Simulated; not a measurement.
The numbers below are computed, except where a source is named.
Fm4+, configuration [Hg] 5f10 6p5.75 7p0.25 (fractional occupations, a model configuration). Level of theory: scalar-relativistic Kohn-Sham, revPBE, spin-polarised, spherical densities, finite nucleus; open shells are filled with parallel spins first (spin-orbit coupling, left out, can overturn this in heavy ions); Fermi nuclear charge, rms radius 5.89 fm (estimated from 0.836 A^(1/3) + 0.57 fm) (a radial shooting solver on a logarithmic mesh with Libxc functionals).

X-ray form factor f0, the Fourier transform of the density (f0(0) = 96):

sin(theta)/lambda (1/angstrom),f0 (electrons)
0.05,95.154
0.1,92.778
0.15,89.257
0.2,85.024
0.25,80.465
0.3,75.887
0.4,67.444
0.5,60.410
0.6,54.658
0.8,45.779
1,39.172
1.25,32.893
1.5,27.871
2,20.254

Run time: the calculation behind this took 0.34 s on one thread (processor not recorded).
